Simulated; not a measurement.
Reactions of C$_{3}$H$_{8}$SSi (`C=CS[SiH2]C`).

Isolated molecules relaxed with PBE0-D4/def2-TZVP; ΔE leaves out vibrations. CCSD(T)/CBS is the MP2 limit (def2-TZVPP, def2-QZVPP) plus CCSD(T) − MP2 in def2-TZVPP, frozen cores. This one scheme is used for every species. One conformer a species, not always the lowest.

Task: Order these by ΔE at CCSD(T)/CBS, lowest first. (An estimate is asked.)
A. `C=CS[SiH2]C` → `C=CSC` + `[SiH2]`
B. `C=CS[SiH2]C` + H₂ → `C=CS[SiH3]` + CH₄
C. `C=CS[SiH2]C` + `C[SiH](O)[SiH3]` → `CO[SiH](C)[SiH3]` + `C=CS[SiH3]`
D. `C=CS[SiH2]C` + `CSS` → `C[SiH2]SSC` + `C=CS`
E. `C=CS[SiH2]C` + `BN` → `BN[SiH2]C` + `C=CS`

Result: B (-21.0 kJ/mol), D (-6.4 kJ/mol), E (+16.5 kJ/mol), C (+101.2 kJ/mol), A (+340.2 kJ/mol).

Largest T1 diagnostic: 0.014, for `[SiH2]`.

Wall times of runs on species here: PBE0-D4/def2-TZVP vibrational analysis (12 runs), 0.15 s to 3.8 min each. They ran on 2 to 4 threads of various AMD EPYC, Arm Neoverse and Intel Xeon processors (where recorded), plus one NVIDIA H100 GPU for one of the runs. Some shared hosts and GPUs; development build.
